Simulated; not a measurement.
Relaxation path of [NbF4]+ (intended: SMILES [F][Nb+]([F])([F])[F]) (bond Nb1-F5 stretched by 1.4 A). Calculation: PBE0/def2-TZVP with def2 ECPs, restricted.

SMILES: [F][Nb+]([F])([F])[F]
```xyz
5

Nb     0.1411    -0.1862    -0.1529
F      1.3071     0.6465    -1.1763
F      0.9905    -1.2973     0.9178
F     -0.9858    -1.0913    -1.1615
F     -1.4529     1.9284     1.5728
```
Charge +1, spin multiplicity 1.

Energy above the end point at the optimiser's evaluations (trial steps that it rejected included):

```
evaluation | kcal/mol
        1 | ############################## 143.78
        2 | ######################### 118.35
        3 | ################## 86.90
        4 | ########### 50.35
        5 | #### 17.42
        6 | # 6.76
        7 |  0.01
        8 |  0.00
        9 |  0.00
```

Distances along the way (Å):

| evaluation | Nb1–F5 | Nb1–F2 | Nb1–F3 |
|---|---|---|---|
| 1 | 3.16 | 1.76 | 1.76 |
| 2 | 2.84 | 1.78 | 1.78 |
| 4 | 2.25 | 1.79 | 1.79 |
| 5 | 1.95 | 1.80 | 1.80 |
| 7 | 1.78 | 1.78 | 1.78 |
| 9 | 1.78 | 1.78 | 1.78 |

Outcome: the intended bonds are there; minimum (Td).
